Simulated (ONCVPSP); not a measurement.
## Building the ONCV potential for Nb (Z = 41) (PBEsol, fully relativistic).

Input for ONCVPSP 4.0.1:

```
# ATOM AND REFERENCE CONFIGURATION
# atsym  z   nc   nv     iexc    psfile
  Nb 41.00    8    2  -116133      upf
#
#   n    l    f
    1    0    2.00
    2    0    2.00
    2    1    6.00
    3    0    2.00
    3    1    6.00
    3    2   10.00
    4    0    2.00
    4    1    6.00
    4    2    4.50
    5    0    0.50
#
# PSEUDOPOTENTIAL AND OPTIMIZATION
# lmax
    2
#
#   l,   rc,      ep,       ncon, nbas, qcut
    0    3.40    0.00    4    8    2.50
    1    3.60    0.44    5    9    2.50
    2    2.10    0.00    3    8    8.50
#
# LOCAL POTENTIAL
# lloc, lpopt,  rc(5),   dvloc0
    4    3    1.50   -1.00
#
# VANDERBILT-KLEINMAN-BYLANDER PROJECTORs
# l, nproj, debl
    0    2    0.40
    1    2    1.50
    2    2    3.10
#
# MODEL CORE CHARGE
# icmod, fcfact, rcfact
    3    2.25    1.75
#
# LOG DERIVATIVE ANALYSIS
# epsh1, epsh2, depsh
   -2.00    5.00    0.02
#
# OUTPUT GRID
# rlmax, drl
    6.00    0.01
#
# TEST CONFIGURATIONS
# ncnf
    4
# nvcnf
#   n    l    f
    2
    4    2    4.00
    5    0    1.00
#
    2
    4    2    4.00
    5    0    0.00
#
    2
    4    2    3.00
    5    0    0.00
#
    2
    4    2    2.00
    5    0    0.00
#
```

Command:

```bash
oncvpspr.x < Nb.dat > Nb.out
```

The program printed (shortened: citation, most of the input echo, consistency checks and plot data are left out):

```
ONCVPSP  (Optimized Norm-Conservinng Vanderbilt PSeudopotential)
relativistic version 4.0.1

#   n    l    f        energy (Ha)
    1    0    2.00    -6.9040471D+02
    2    0    2.00    -9.6524197D+01
    2    1    6.00    -8.5078365D+01    -8.8594764D+01
    3    0    2.00    -1.6064170D+01
    3    1    6.00    -1.2509451D+01    -1.3079257D+01
    3    2   10.00    -7.1277711D+00    -7.2338831D+00
    4    0    2.00    -2.1071057D+00
    4    1    6.00    -1.2083362D+00    -1.2853757D+00
    4    2    4.50    -8.7019079D-02    -9.2369773D-02
    5    0    0.50    -1.3674351D-01

Reference configufation results
  iterations    29
  all-electron total energy (Ha)   -3.81797461D+03

Begin loop to  construct optimized pseudo wave functions
and semi-local pseudopoentials for all angular momenta

   Wellstate for l =  0  n =  6 kap= -1
     eigenvalue =   0.2633
     asymptotic potential =   0.7633
     half-point radius =  7.3691

Calculating optimized projector #   1

 for l=   0

    Fraction of norm inside rc  0.446403
    Optimizing pswf for qcut=   2.50 a_B^-1,  ecut=   3.13 Ha
    Residual kinetic energy error=  6.05D-05 Ha

    Energy error per electron        Cutoff
         Ha          eV             Ha
         0.01000     0.27211        1.27
         0.00100     0.02721        2.21
         0.00010     0.00272        2.95
         0.00001     0.00027       10.21

Calculating optimized projector #   2

 for l=   0

    Fraction of norm inside rc  0.247055
    Optimizing pswf for qcut=   2.50 a_B^-1,  ecut=   3.13 Ha
    Residual kinetic energy error=  1.65D-04 Ha

    Energy error per electron        Cutoff
         Ha          eV             Ha
         0.01000     0.27211        1.68
         0.00100     0.02721        2.50
         0.00010     0.00272        3.75
         0.00001     0.00027        8.42

WARNING wellstate: moderately localized bound state found for n= 5 l=  1
WARNING scattering state with energy  0.05000000
WARNING will be used for the first projector

   Wellstate for l =  1  n =  6 kap= -2
     eigenvalue =   0.0500
     asymptotic potential =   0.5500
     half-point radius = 27.0547

   Wellstate for l =  1  n =  7 kap= -2
     eigenvalue =   1.5500
     asymptotic potential =   2.0500
     half-point radius =  5.6194

Calculating optimized projector #   1

 for l=   1

    Fraction of norm inside rc  0.083352
    Optimizing pswf for qcut=   2.49 a_B^-1,  ecut=   3.11 Ha
    Residual kinetic energy error=  8.65D-06 Ha

    Energy error per electron        Cutoff
         Ha          eV             Ha
         0.01000     0.27211        0.28
         0.00100     0.02721        1.04
         0.00010     0.00272        2.25
         0.00001     0.00027        3.06

Calculating optimized projector #   2

 for l=   1

    Fraction of norm inside rc  0.276910
    Optimizing pswf for qcut=   2.49 a_B^-1,  ecut=   3.11 Ha
    Residual kinetic energy error=  3.06D-02 Ha

    Energy error per electron        Cutoff
         Ha          eV             Ha
         0.01000     0.27211        3.87
         0.00100     0.02721        6.04
         0.00010     0.00272       15.48
         0.00001     0.00027       19.66

   Wellstate for l =  1  n =  5 kap=  1
     eigenvalue =   0.4400

   Wellstate for l =  1  n =  7 kap=  1
     eigenvalue =   1.4649

Calculating optimized projector #   1

 for l=   1

    Fraction of norm inside rc  0.216322
    Optimizing pswf for qcut=   2.49 a_B^-1,  ecut=   3.11 Ha
    Residual kinetic energy error=  1.86D-05 Ha

    Energy error per electron        Cutoff
         Ha          eV             Ha
         0.01000     0.27211        0.34
         0.00100     0.02721        1.38
         0.00010     0.00272        2.47
         0.00001     0.00027        3.96

Calculating optimized projector #   2

 for l=   1

    Fraction of norm inside rc  0.283761
    Optimizing pswf for qcut=   2.49 a_B^-1,  ecut=   3.11 Ha
    Residual kinetic energy error=  3.12D-02 Ha

    Energy error per electron        Cutoff
         Ha          eV             Ha
         0.01000     0.27211        3.88
         0.00100     0.02721        6.37
         0.00010     0.00272       16.97
         0.00001     0.00027       21.24

   Wellstate for l =  2  n =  6 kap= -3
     eigenvalue =   3.0130
     asymptotic potential =   3.5130
     half-point radius =  3.3282

Calculating optimized projector #   1

 for l=   2

    Fraction of norm inside rc  0.527628
    Optimizing pswf for qcut=   8.51 a_B^-1,  ecut=  36.19 Ha
    Residual kinetic energy error=  7.55D-09 Ha

    Energy error per electron        Cutoff
         Ha          eV             Ha
         0.01000     0.27211       12.20
         0.00100     0.02721       16.89
         0.00010     0.00272       21.12
         0.00001     0.00027       24.73

Calculating optimized projector #   2

 for l=   2

    Fraction of norm inside rc  0.229148
    Optimizing pswf for qcut=   8.51 a_B^-1,  ecut=  36.19 Ha
    Residual kinetic energy error=  5.45D-08 Ha

    Energy error per electron        Cutoff
         Ha          eV             Ha
         0.01000     0.27211       16.15
         0.00100     0.02721       20.19
         0.00010     0.00272       23.65
         0.00001     0.00027       27.42

   Wellstate for l =  2  n =  6 kap=  2
     eigenvalue =   3.0076

Calculating optimized projector #   1

 for l=   2

    Fraction of norm inside rc  0.540231
    Optimizing pswf for qcut=   8.51 a_B^-1,  ecut=  36.19 Ha
    Residual kinetic energy error=  5.78D-09 Ha

    Energy error per electron        Cutoff
         Ha          eV             Ha
         0.01000     0.27211       12.42
         0.00100     0.02721       17.12
         0.00010     0.00272       21.33
         0.00001     0.00027       24.93

Calculating optimized projector #   2

 for l=   2

    Fraction of norm inside rc  0.231418
    Optimizing pswf for qcut=   8.51 a_B^-1,  ecut=  36.19 Ha
    Residual kinetic energy error=  5.74D-08 Ha

    Energy error per electron        Cutoff
         Ha          eV             Ha
         0.01000     0.27211       16.29
         0.00100     0.02721       20.36
         0.00010     0.00272       23.87
         0.00001     0.00027       27.67

Construct Vanderbilt / Kleinmman-Bylander projectors

B matrix Hermiticity error, ll=  0  kap= -1
   1   2    1.1612D-05

  Orthonormal projector coefficients  3.6187E+00  2.3115E-01

B matrix Hermiticity error, ll=  1  kap= -2
   1   2    2.0436D-05

  Orthonormal projector coefficients  3.3222E+00  3.0711E-01

B matrix Hermiticity error, ll=  1  kap=  1
   1   2   -3.1514D-05

  Orthonormal projector coefficients  3.3513E+00  2.9587E-01

B matrix Hermiticity error, ll=  2  kap= -3
   1   2   -1.8682D-04

  Orthonormal projector coefficients  1.2062E+00  3.0685E-01

B matrix Hermiticity error, ll=  2  kap=  2
   1   2   -1.9003D-04

  Orthonormal projector coefficients  1.4243E+00  2.8452E-01

 Orthonormal scalar projector coefficients, l =  1
  3.3313E+00  3.0342E-01  5.4686E-04  1.9768E-05

 Orthonormal spin-orbit projector coefficients, l =  1
 -7.6642E-02  5.0540E-02  1.4913E-02 -7.5666E-04

 Orthonormal scalar projector coefficients, l =  2
  1.2915E+00  2.9921E-01  5.8350E-04  7.4475E-05

 Orthonormal spin-orbit projector coefficients, l =  2
 -1.0051E-01  2.0487E-02  2.9357E-03 -1.2345E-03

Model core correction analysis
  based on d2Exc/dn_idn_j

d2excae - all-electron derivatives

   -1.427274D-02   -1.073888D-02
   -1.073564D-02   -2.274055D-02

d2excps - pseudofunction derivatives with no core correction

   -3.069258D-02   -1.575930D-02
   -1.575004D-02   -3.037539D-02

rms 2nd derivative error    9.724335E-03

rmatch, rhocmatch    1.9380    0.5116

Teter function model core charge with specified parameters

d2excps - pseudofunction derivatives with core correction

   -2.163280D-02   -1.211788D-02
   -1.211518D-02   -2.519355D-02

rms 2nd derivative error    3.999764E-03

Pseudoatom total energy   -4.969558

Diagnostic tests using Vanderbilt-Kleinman-Bylander pseudopotentials
  relativistic with J = L +/- 1/2 projectors

   l  kap   rcore       rmatch      e in        delta e    norm test   slope test

   0  -1   3.4005858   3.5038349  -0.1367435  -0.0000002   1.0000141   1.0000190
   0  -1   3.4005858   3.5038349   0.2632565   0.0000000   1.0000597   1.0000597

   1  -2   3.6102190   3.7198330   0.0500000   0.0000002   1.0000074   1.0000074
   1   1   3.6102190   3.7198330  -0.0350770   0.0000002   1.0000080   1.0000080
   1  -2   3.6102190   3.7198330   1.5500000   0.0000125   1.0000501   1.0000501
   1   1   3.6102190   3.7198330   1.5361305   0.0000124   1.0000439   1.0000439

   2  -3   2.1072462   2.1712268  -0.0870191  -0.0000007   1.0000306   1.0000516
   2   2   2.1072462   2.1712268  -0.0923698   0.0000040   1.0000359   1.0000292
   2  -3   2.1072462   2.1712268   3.0129809   0.0000489   1.0001330   1.0001330
   2   2   2.1072462   2.1712268   3.0069781   0.0000510   1.0001366   1.0001366

Diagnostic tests using Vanderbilt-Kleinman-Bylander pseudopotentials
  relativistic with scalar and spin-orbit non-local projectors

   l  kap   rcore       rmatch      e in        delta e    norm test   slope test

   0  -1   3.4005858   3.5038349  -0.1367435  -0.0000002   1.0000141   1.0000190
   0  -1   3.4005858   3.5038349   0.2632565   0.0000000   1.0000597   1.0000597

   1  -2   3.6102190   3.7198330   0.0500000  -0.0000511   0.9999937   0.9999937
   1   1   3.6102190   3.7198330  -0.0350770  -0.0000512   0.9999981   0.9999981
   1  -2   3.6102190   3.7198330   1.5500000  -0.0000115   1.0000989   1.0000989
   1   1   3.6102190   3.7198330   1.5361305  -0.0000154   1.0000963   1.0000963

   2  -3   2.1072462   2.1712268  -0.0870191  -0.0000778   0.9999866   0.9993943
   2   2   2.1072462   2.1712268  -0.0923698  -0.0000747   0.9999987   0.9994086
   2  -3   2.1072462   2.1712268   3.0129809   0.0000356   1.0001433   1.0001433
   2   2   2.1072462   2.1712268   3.0069781   0.0000369   1.0001479   1.0001479

Ghost test for J = L + 1/2

 Testing for bound ghosts
   n   l    E NL Schr. Eq   E Basis Diag.   E Cutoff

       0                       -2.306899     22.57  WARNING - GHOST(-)
   1   0       -0.136744       -0.136022     22.57

   2   1       -0.033843       -0.027772     30.15

   3   2       -0.087020       -0.081482     77.48

 Testing for highly-localized positive-energy ghosts
       l    <radius>/rc     E Basis Diag.   E Cutoff

       1        0.552104        0.711069     30.15  WARNING - GHOST(+)

Ghost test for J = L - 1/2

 Testing for bound ghosts
   n   l    E NL Schr. Eq   E Basis Diag.   E Cutoff

       0                       -2.306899     22.57  WARNING - GHOST(-)
   1   0       -0.136744       -0.136022     22.57

   2   1       -0.036746       -0.031384     30.15

   3   2       -0.092366       -0.087265     77.48

 Testing for highly-localized positive-energy ghosts
       l    <radius>/rc     E Basis Diag.   E Cutoff

       1        0.707786        0.827180     30.15  WARNING - GHOST(+)

Test configuration 0

   n   l kap    f        eae           eps        diff
   1   0  -1  2.0000 -690.40470847
   2   0  -1  2.0000  -96.52419737
   2   1  -2  4.0000  -85.07836491
   2   1   1  2.0000  -88.59476394
   3   0  -1  2.0000  -16.06416979
   3   1  -2  4.0000  -12.50945081
   3   1   1  2.0000  -13.07925689
   3   2  -3  6.0000   -7.12777112
   3   2   2  4.0000   -7.23388310
   4   0  -1  2.0000   -2.10710566
   4   1  -2  4.0000   -1.20833624
   4   1   1  2.0000   -1.28537566
   4   2  -3  2.7000   -0.08701908   -0.08701974   -6.65E-07
   4   2   2  1.8000   -0.09236977   -0.09236575    4.02E-06
   5   0  -1  0.5000   -0.13674351   -0.13674373   -2.17E-07

    Total energies and differences
      AE_ref= -3.81797461E+03  AE_tst= -3.81797461E+03  dif=  0.00E+00
      PS_ref= -4.96955784E+00  PS_tst= -4.96955784E+00  dif= -1.78E-15
      PSP excitation error=  1.78E-15

Test configuration 1

   n   l kap    f        eae           eps        diff
   1   0  -1  2.0000 -690.44024384
   2   0  -1  2.0000  -96.56270162
   2   1  -2  4.0000  -85.11666125
   2   1   1  2.0000  -88.63300012
   3   0  -1  2.0000  -16.10222804
   3   1  -2  4.0000  -12.54752325
   3   1   1  2.0000  -13.11733103
   3   2  -3  6.0000   -7.16605705
   3   2   2  4.0000   -7.27217198
   4   0  -1  2.0000   -2.14336180
   4   1  -2  4.0000   -1.24250534
   4   1   1  2.0000   -1.31997001
   4   2  -3  2.4000   -0.11008067   -0.11058587   -5.05E-04
   4   2   2  1.6000   -0.11577597   -0.11631862   -5.43E-04
   5   0  -1  1.0000   -0.14748956   -0.14637286    1.12E-03

    Total energies and differences
      AE_ref= -3.81797461E+03  AE_tst= -3.81799540E+03  dif= -2.08E-02
      PS_ref= -4.96955784E+00  PS_tst= -4.98996142E+00  dif= -2.04E-02
      PSP excitation error= -3.82E-04

Test configuration 2

   n   l kap    f        eae           eps        diff
   1   0  -1  2.0000 -690.67599914
   2   0  -1  2.0000  -96.79444466
   2   1  -2  4.0000  -85.34865279
   2   1   1  2.0000  -88.86506825
   3   0  -1  2.0000  -16.33490930
   3   1  -2  4.0000  -12.78018732
   3   1   1  2.0000  -13.34998383
   3   2  -3  6.0000   -7.39841518
   3   2   2  4.0000   -7.50452262
   4   0  -1  2.0000   -2.37850428
   4   1  -2  4.0000   -1.47913360
   4   1   1  2.0000   -1.55631622
   4   2  -3  2.4000   -0.33951958   -0.34514192   -5.62E-03
   4   2   2  1.6000   -0.34567931   -0.35126521   -5.59E-03
   5   0  -1  0.0000   -0.34505067   -0.34505067    0.00E+00

    Total energies and differences
      AE_ref= -3.81797461E+03  AE_tst= -3.81775089E+03  dif=  2.24E-01
      PS_ref= -4.96955784E+00  PS_tst= -4.74310053E+00  dif=  2.26E-01
      PSP excitation error= -2.73E-03

Test configuration 3

psatom_r: WARNING potential failed to converge
run_config_r: WARNING for fully non-local PS atom,
 WARNING no output for configuration 4

Test configuration 4

psatom_r: WARNING lschvkbb convergence error n,l,kap,iter=   3   2  -3

ea(ii),et,emin,emax -8.701974E-02 -9.572172E-02 -9.572172E-02 -9.572172E-02

psatom_r: WARNING lschvkbb convergence error n,l,kap,iter=   3   2  -3

ea(ii),et,emin,emax -8.701974E-02 -7.831777E-02 -7.831777E-02 -7.831777E-02

psatom_r: WARNING lschvkbb convergence error n,l,kap,iter=   1   0  -1

ea(ii),et,emin,emax -1.446169E-01 -1.590785E-01 -1.590785E-01 -1.590785E-01
run_config_r: WARNING for fully non-local PS atom,
 WARNING no output for configuration 5
```

Note: ghosts flagged at negative energy: s at -62.8 eV; GHOST(+) flagged for p3/2 at 19.3 eV, p1/2 at 22.5 eV. A true bound ghost makes a file unfit for plane-wave use.

The run took about 7 s on one core of a shared server CPU.
